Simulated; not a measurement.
Values are calculated unless marked as measured or tabulated.
Charge is removed step by step from the 6p (averaged over the sub-levels emptied) level of Cf, starting from [Rn] 5f10 7s2. Level of theory: Dirac Kohn-Sham, PBE, spin-unpolarised, spherical densities, finite nucleus; open shells are shared between the two j in proportion to 2j + 1; Fermi nuclear charge, rms radius 5.84 fm (estimated from 0.836 A^(1/3) + 0.57 fm) (a radial shooting solver on a logarithmic mesh with Libxc functionals).

removed (e)  E - E(0) (eV)  eigenvalue (eV)  E minus straight line (eV)
0                    0.000          -25.552                       0.000
0.1                  2.602          -26.493                      -0.449
0.2                  5.299          -27.455                      -0.803
0.3                  8.094          -28.436                      -1.060
0.4                 10.987          -29.434                      -1.218
0.5                 13.981          -30.449                      -1.276
0.6                 17.077          -31.479                      -1.231
0.7                 20.278          -32.524                      -1.082
0.8                 23.583          -33.582                      -0.828
0.9                 26.994          -34.653                      -0.468
1                   30.514          -35.735                       0.000

Removing the whole electron costs 30.514 eV by Delta-SCF, against 25.552 eV from minus the eigenvalue at the starting occupation. Slater's transition state (half an electron removed) gives 30.449 eV. Integrating minus the eigenvalue over the occupation (Janak's theorem) gives 30.514 eV. The mean slope of the eigenvalue, de/dn, is 10.2 eV per electron.

Timing: 11 timed runs behind this took 0.18 to 0.23 s of wall time each (median 0.19 s), on one thread (processor not recorded).
